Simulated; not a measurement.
Reaction (isomerisation): `C/N=C\[SiH3]` → `N/C=C/[SiH3]`

Program: an electronic-structure code. Geometries: PBE0-D4/def2-TZVP. ΔE: electronic, gas phase. CCSD(T)/CBS adds triple-zeta CCSD(T) − MP2 to the extrapolated MP2 energy (def2 sets, frozen cores). Double bonds are as drawn, so ΔE can hold a change between cis and trans. DFT in def2-TZVPP. B3LYP here is the variant with VWN-RPA as its local correlation; programs differ in this. HSE06 is defined as in plane-wave codes. One conformer a species, not always the lowest.

`C/N=C\[SiH3]`:

Cartesian coordinates in Å:
```
C -0.940 -1.148 0.729
N 0.381 -0.779 1.155
C 1.014 0.116 0.522
Si 0.454 1.112 -1.001
H -0.952 -2.218 0.503
H -1.634 -0.994 1.559
H -1.313 -0.600 -0.149
H 2.015 0.343 0.907
H -0.762 1.918 -0.710
H 0.169 0.224 -2.160
H 1.568 2.027 -1.356
```

`N/C=C/[SiH3]`:

```xyz
11

N    -0.408   -2.175    0.116
C    -0.255   -0.836    0.348
C     0.199    0.085   -0.518
Si    0.436    1.839   -0.031
H    -0.382   -2.492   -0.838
H    -1.025   -2.691    0.717
H    -0.501   -0.548    1.368
H     0.437   -0.237   -1.531
H     1.853    2.284   -0.155
H     0.016    1.997    1.391
H    -0.370    2.775   -0.867
```

```csv
level,ΔE (kJ/mol),difference from CCSD(T)/CBS
LDA (SPW92),-72.5,-13.3
PBE-D4,-60.6,-1.4
revPBE-D4,-55.7,3.5
BLYP-D4,-54.8,4.4
r2SCAN-D4,-66.1,-6.9
B3LYP-D4,-60.6,-1.4
r2SCANh-D4,-67.8,-8.6
r2SCAN0-D4,-70.0,-10.8
BHLYP-D4,-65.0,-5.8
CAM-B3LYP-D4,-63.2,-4.0
ωB97X-V,-58.8,0.4
ωB97M-V,-62.5,-3.3
B2PLYP,-61.5,-2.3
PBE-QIDH,-67.3,-8.1
PBE,-61.7,-2.5
revPBE,-58.7,0.5
BLYP,-57.1,2.1
r2SCAN,-66.4,-7.2
PBE0,-66.9,-7.7
B3LYP,-62.3,-3.1
r2SCANh,-68.0,-8.8
r2SCAN0,-70.2,-11.0
HSE06,-66.9,-7.7
BHLYP,-66.3,-7.1
LC-ωPBE,-65.7,-6.5
RPA@PBE/def2-TZVPP,-47.9,11.3
HF/def2-SVP,-61.2,-2.0
MP2/def2-SVP,-55.3,3.9
CCSD/def2-SVP,-47.5,11.7
CCSD(T)/def2-SVP,-45.5,13.7
HF/def2-TZVPP,-63.4,-4.2
MP2/def2-TZVPP,-63.0,-3.8
SCS-MP2/def2-TZVPP,-56.2,3.0
CCSD/def2-TZVPP,-56.0,3.2
CCSD(T)/def2-TZVPP,-54.4,4.8
MP2/def2-QZVPP,-65.8,-6.6
SCS-MP2/def2-QZVPP,-59.1,0.1
HF/CBS(def2),-63.7,-4.5
MP2/CBS(def2),-67.8,-8.6
CCSD/CBS(def2),-60.7,-1.5
CCSD(T)/CBS,-59.2,0
```

Largest T1 diagnostic among the species: 0.012.

Leaving LDA and LC-ωPBE aside and taking each functional with its dispersion term where it has one, the values spread over 15.2 kJ/mol, from r2SCAN0-D4 to BLYP-D4. LDA lies −10.8 kJ/mol from PBE without D4. From PBE to PBE0 (25 % exact exchange), in def2-TZVPP and without D4, ΔE moves by −5.2 kJ/mol.

CCSD(T)/CBS has its own doubt, a few kJ/mol and more with outer-core shells, so smaller differences from it don't rank the levels.

Wall-clock times of runs on species here (11 atoms): revPBE-D4/def2-TZVPP single point (2 runs), 2.2 to 2.8 s each; PBE0-D4/def2-TZVPP single point (2 runs), 2.9 to 3.8 s each; CCSD(T)/def2-SVP single point (2 runs), 3.3 to 4.7 s each; r2SCANh-D4/def2-TZVPP single point (2 runs), 5.5 to 7.5 s each; wB97M-V/def2-TZVPP single point (2 runs), 12 to 17 s each; CCSD(T)/def2-TZVPP single point (2 runs), 5.3 to 8.3 min each. They ran on 2 threads of Arm Neoverse V1 or Arm Neoverse V2. The hosts were shared, and the program was a development build.
